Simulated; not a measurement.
The input:
Input:
```yaml
crystal:
  periodic: [false, false, false]
  atoms:
    - {symbol: P, position_ang: [-0.00000000, -0.00000000, -0.98489567]}
    - {symbol: P, position_ang: [0.00000000, 0.00000000, 0.98489567]}
basis:
  gaussian:
    orbitals: def2-SV_P_.json
hamiltonian:
  xc: pbe0
total_charge: 1
magnetization: {spin_polarized: true, initial_magnetization: 1}
correlation: {method: ccsd_t}
```
The basis file holds def2-SV(P) in the JSON format of the Basis Set Exchange.

Task: Give the T1 diagnostic at the level CCSD(T) on PBE0/def2-SV(P).

Result: 0.007

Task: Estimate the total energy that CCSD(T) on PBE0/def2-SV(P) returns for this input.

Result: -681.1255 Eh

Task: What is the computed SCF-reference <S^2> (CCSD(T) on PBE0/def2-SV(P))?

Result: 0.753

Task: Give the number of basis functions at the level CCSD(T) on PBE0/def2-SV(P).

Result: 36
